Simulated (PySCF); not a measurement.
```xyz
12

Si     1.6656    -0.1799     0.1759
C     -0.1129    -0.1133     0.7035
C     -1.0621     0.8868     0.0750
C     -1.2095    -0.5678    -0.2384
H      1.7368     0.1255    -1.2754
H      2.4858     0.8138     0.9123
H      2.2489    -1.5245     0.4085
H     -0.2997    -0.3202     1.7519
H     -1.7992     1.3494     0.7172
H     -0.6792     1.5384    -0.7002
H     -0.9269    -0.9069    -1.2269
H     -2.0476    -1.1013     0.1892
```

Charge 0, multiplicity 1.

Problem. Give the Mulliken and meta-Löwdin atomic charges from M06-2X/def2-TZVP // B3LYP-D3(BJ)/def2-TZVP in PySCF.

Solution. 
```
atom  Mulliken (e)  meta-Löwdin (e)
----  ------------  ---------------
Si1           0.22             0.52
C2           -0.30            -0.36
C3           -0.25            -0.23
C4           -0.25            -0.23
H5           -0.04            -0.11
H6           -0.03            -0.10
H7           -0.03            -0.10
H8            0.14             0.12
H9            0.14             0.12
H10           0.14             0.12
H11           0.14             0.12
H12           0.14             0.12
```
